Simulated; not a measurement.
All-electron atom: Np VI in [Xe] 4f14 5d10 5f(up 2, down 2) 6p6 6s(up 0, down 0) (spins set by hand, not the high-spin state).

All-electron calculation, scalar-relativistic Kohn-Sham, LDA (Slater exchange, Perdew-Wang correlation), spin-polarised, spherical densities, point nucleus. Program: a radial shooting solver on a logarithmic mesh with Libxc functionals.

Energy parts (eV):
| part | energy |
|---|---|
| total | -782198.08 |
| kinetic | 925282.60 |
| electron-nucleus | -1980632.24 |
| Hartree | 285809.20 |
| exchange-correlation | -12657.63 |

Orbitals (lengths in bohr, moments of r in powers of bohr):
\begin{tabular}{lrrrrr}
orbital & occ. & eigenvalue (eV) & <r^2> & <1/r> & <r^4> \\ \hline
1s & 2 & -119197.7 & 0.0002535 & 125.4 & 1.844e-07 \\
2s & 2 & -22425.96 & 0.003784 & 29.55 & 0.00002514 \\
2p & 6 & -18562.75 & 0.003406 & 24.48 & 0.00002318 \\
3s & 2 & -5723.623 & 0.02425 & 10.87 & 0.0008871 \\
3p & 6 & -4654.914 & 0.02613 & 9.454 & 0.001068 \\
3d & 10 & -3745.629 & 0.02177 & 8.763 & 0.0008252 \\
4s & 2 & -1508.696 & 0.1117 & 4.749 & 0.01785 \\
4p & 6 & -1159.903 & 0.1309 & 4.161 & 0.02497 \\
4d & 10 & -815.2628 & 0.1426 & 3.760 & 0.03126 \\
4f & 14 & -451.6121 & 0.1411 & 3.419 & 0.03535 \\
5s & 2 & -380.2205 & 0.4748 & 2.155 & 0.3156 \\
5p & 6 & -271.3055 & 0.6052 & 1.855 & 0.5220 \\
5d & 10 & -158.3935 & 0.8347 & 1.544 & 1.045 \\
6s & 0 & -101.3868 & 2.157 & 0.9494 & 6.506 \\
6p & 6 & -73.0286 & 3.050 & 0.7831 & 13.13 \\
5f & 4 & -55.9190 & 1.804 & 1.049 & 5.751 \\
\end{tabular}

The highest occupied level is 5f at -55.919 eV. The configuration is held as typed, so some empty levels lie below it. Summed over all electrons, <r^2> = 43.31 bohr^2, which gives a Langevin (diamagnetic) susceptibility term of -34.3 x 10^-6 cm^3/mol. The density falls to 0.001 e/bohr^3 at r = 3.30 bohr.

Time and hardware: the calculation behind this took 0.31 s on one thread (processor not recorded).
